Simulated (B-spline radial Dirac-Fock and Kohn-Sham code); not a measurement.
## What relativity does to the binding energies of Ds¹⁰⁶⁺

System: Ds¹⁰⁶⁺ in the configuration 1s2 2s2 (predicted ground configuration).

Both columns are ΔSCF binding energies of the configuration average from an atomic code on a B-spline grid: non-relativistic Hartree-Fock with a point nucleus, and Dirac-Fock with a finite nucleus and the Coulomb interaction alone, averaged over the two j levels with weights 2j+1.

| shell | Hartree-Fock (eV) | Dirac-Fock (eV) | shift (eV) | shift (%) |
| --- | --- | --- | --- | --- |
| 1s | 161583.3 | 200514.3 | +38931.03 | +24.09 |
| 2s | 39528.6 | 51784.2 | +12255.58 | +31.00 |

Relativity binds 1s, 2s more strongly, among those listed most of all 2s in relative terms.

Values without a named source are computed, but for edge energies of neutral atoms, which are taken from tables.
